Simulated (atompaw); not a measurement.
Al: PAW (atompaw) pseudisation with LDA (PW92), non-relativistic reference atom.

Al, PAW, made with atompaw 4.2.0.5 (LDA (PW92), non-relativistic). Core [Ne], reference 3s2 3p1. Waves: 3s (bound): rc 1.55 bohr; 3s channel at 3.4 Ry: rc 1.55 bohr; 3p (bound): rc 2.95 bohr; 3p channel at 0.55 Ry: rc 2.95 bohr; 3d channel at 0.1 Ry: rc 2.95 bohr; 3d channel at 1.45 Ry: rc 2.95 bohr. Local part: troulliermartins scheme with l = 3 at 1 Ry, radius 2.20 bohr. Core correction: smooth core density matched at 1.80 bohr. Augmentation charge: besselshape compensation charge, radius 2.45 bohr; PAW radius 2.95 bohr; waves and projectors: custom rrkj vanderbiltortho.

All-electron outer shells of the reference configuration (LDA (PW92), non-relativistic, ld1.x):

```
shell  level (eV)  outermost node (bohr)  outermost maximum (bohr)
   3s       -7.81                   0.80                      2.06
   3p       -2.79                   0.82                      2.64
```

**Question.** Does this generation succeed?

**Answer.** No. atompaw 4.2.0.5 stopped with "atompaw: The overlap operator has at least one negative eigenvalue!": the overlap operator built from these waves and projectors is not positive definite.

Run time: the atompaw run behind this lasted 0.21 s of wall time on one thread (processor not recorded).
